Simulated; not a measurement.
Consider the redistribution: `C[SiH2]OCO` + `BN=CO` → `OCO[SiH2]O` + `BN=CC`.

Computed with an electronic-structure code on PBE0-D4/def2-TZVP structures; ΔE is electronic, products minus reactants. CBS: MP2 limit from def2 TZ/QZ plus the TZ coupled-cluster correction, frozen cores. Functionals use def2-TZVPP. B3LYP here is the variant with VWN-RPA as its local correlation; programs differ in this. One conformer a species, not always the lowest.

```
    level  ΔE (eV)
r2SCAN-D4    -0.99
  PBE0-D4    -0.96
  ωB97M-V    -1.03
    B3LYP    -1.03
```

Problem. What does CCSD(T)/CBS give? (Estimate.)

Solution. The program gave: -1.11 eV. The listed levels differ from it by 0.12, 0.15, 0.08, 0.08 eV.

Largest T1 diagnostic among the species: 0.015.

From PBE to PBE0 (25 % exact exchange), in def2-TZVPP and without D4, ΔE moves by −0.04 eV.

CCSD(T)/CBS has its own doubt, a few kJ/mol and more with outer-core shells, so smaller differences from it don't rank the levels.

Wall times of runs on species here (8 to 13 atoms): PBE0-D4/def2-TZVPP single point (4 runs), 2 to 3.5 s each; CCSD(T)/def2-TZVPP single point (4 runs), 57 s to 3.5 min each. They ran on 2 to 4 threads of various Arm Neoverse processors. The hosts were shared, and the program was a development build.
